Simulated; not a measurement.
**Telling isomers of CH4FOSi+ apart by their spectra**

These gas-phase data were calculated for one isomer of CH4FOSi+ at r2SCAN-D4/def2-SVP (harmonic, unscaled wavenumbers; equilibrium rotational constants with average atomic masses):

- rotational constants: 16.52, 3.488, 2.935 GHz
- all wavenumbers above 1500 cm⁻¹: 3221, 3220, 3080, 2412

Candidates:

(1) `CO[SiH+]F`, a singlet
(2) `C[Si+](O)F`, a singlet

Which candidate do the data belong to?

Candidate (1). No mode falls between 3300 and 4000 cm⁻¹, where the O–H stretch of (2) would stand.

The same quantities for all candidates:

```
     rotational constants (GHz)  wavenumbers above 1500 cm⁻¹  E above the lowest, r2SCAN-D4/def2-SVP (kcal/mol)
(1)         16.52, 3.488, 2.935       3221, 3220, 3080, 2412                                               30.6
(2)           7.28, 6.22, 3.427       3799, 3176, 3134, 3031                                                0.0
```

Harmonic stretches to hydrogen usually lie a few per cent above observed fundamentals. Each candidate is one conformer. Programs: an electronic-structure code.

Run times: 4 timed runs behind this (inputs of 8 atoms) took 87 s to 3.1 min of wall time each, on one thread of AMD EPYC (Zen 3). Launch command: `dft run input.yaml --threads 1 --pin off --max-ram 2610MiB --events-out events.jsonl --progress --plain --runs-dir runs`. The hosts were shared, so the times are rough. The program was a development build.
